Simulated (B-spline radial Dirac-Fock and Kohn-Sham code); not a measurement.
Scattering functions of Am³⁷⁺

System: the Am³⁷⁺ ion in the configuration [Kr] 4d10 4f12.

The run's input, task.json:

```json
{"items": [{
  "Z": 95,
  "q": 37,
  "cfg": [[1, 0, 2], [2, 0, 2], [2, 1, 6], [3, 0, 2], [3, 1, 6], [3, 2, 10], [4, 0, 2], [4, 1, 6], [4, 2, 10], [4, 3, 12]],
  "A": 243,
  "rrms": 5.9048,
  "do": ["scatter"],
  "s": [0.0, 0.05, 0.1, 0.15, 0.2, 0.25, 0.3, 0.35, 0.4, 0.45, 0.5, 0.6, 0.7, 0.8, 0.9, 1.0, 1.1, 1.2, 1.4, 1.6, 1.8, 2.0, 2.5, 3.0, 3.5, 4.0, 5.0, 6.0],
  "pz": [0, 0.1, 0.14, 0.2, 0.29, 0.41, 0.58, 0.83, 1.2, 1.7, 2.4, 3.4, 4.8, 6.8, 9.7, 14.0, 20.0, 28.0, 40.0, 56.0, 80.0],
  "hv_scatter": [2000, 8047.8, 10000, 17479.3, 30000, 50000, 100000, 500000]
}]}
```

Command: `python xray_run.py task.json out`

Model: Dirac-Fock orbitals of the configuration average with a finite nucleus. Program: an atomic code on a B-spline grid. f₀ is the Fourier transform of the spherical electron density, S the Waller-Hartree incoherent function, and s = sin θ/λ.

```tsv
s (Å⁻¹)	f₀	S
0	58.000	0.000
0.05	57.928	0.050
0.1	57.715	0.201
0.15	57.361	0.449
0.2	56.870	0.792
0.25	56.249	1.224
0.3	55.503	1.739
0.35	54.640	2.330
0.4	53.669	2.989
0.45	52.599	3.709
0.5	51.441	4.479
0.6	48.904	6.141
0.7	46.148	7.908
0.8	43.263	9.723
0.9	40.335	11.538
1	37.441	13.318
1.1	34.647	15.039
1.2	32.003	16.690
1.4	27.307	19.765
1.6	23.498	22.562
1.8	20.554	25.133
2	18.346	27.518
2.5	14.924	32.782
3	12.797	37.032
3.5	10.957	40.316
4	9.264	42.847
5	6.732	46.504
6	5.379	49.064
```

f₀ starts at the number of electrons, 58, and has fallen to half at s ≈ 1.33 Å⁻¹. The sum of ⟨r²⟩ over the electrons is 3.887 bohr².

Values without a named source are computed, but for edge energies of neutral atoms, which are taken from tables.
